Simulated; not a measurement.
Problem. The mean radii <r> (bohr) of the occupied orbitals of an atom or ion are listed with their occupations. Calculated with a radial shooting solver on a logarithmic mesh with Libxc functionals: Dirac Kohn-Sham, exchange-only LDA, spin-unpolarised, spherical densities, point nucleus.

orbital  occ.      <r>
1s1/2       2  0.01279
2s1/2       2  0.05284
2p1/2       2  0.04255
2p3/2       4  0.05335
3s1/2       2   0.1379
3p1/2       2   0.1292
3p3/2       4   0.1486
3d3/2       4   0.1278
3d5/2       6   0.1334
4s1/2       2   0.2986
4p1/2       2   0.2962
4p3/2       4   0.3340
4d3/2       4   0.3289
4d5/2       6   0.3399
4f5/2       6   0.3251
4f7/2       8   0.3305
5s1/2       2   0.6133
5p1/2       2   0.6347
5p3/2       4   0.7151
5d3/2       4   0.7900
5d5/2       6   0.8179
6s1/2       2    1.349
6p1/2       2    1.508
6p3/2       4    1.775
5f5/2       6    1.235
5f7/2       1    1.283
7s1/2       1    3.983
6d3/2       2    3.397

Name the element and its charge. Open shells, if any, fill j = l - 1/2 first.

Solution. Z = 96, curium, charge 0: Cm in [Rn] 5f7 6d2 7s1. The 1s radius gives Z: for a bare nucleus <r> = (2 gamma + 1)/(2Z) with gamma = sqrt(1 - (Z/c)^2), 0.01264 bohr for Z = 96, and screening makes it slightly larger (0.01279 here). The occupations add up to 96, and the charge is Z minus that.

Cost: the calculation behind this took 0.33 s on one thread (processor not recorded).
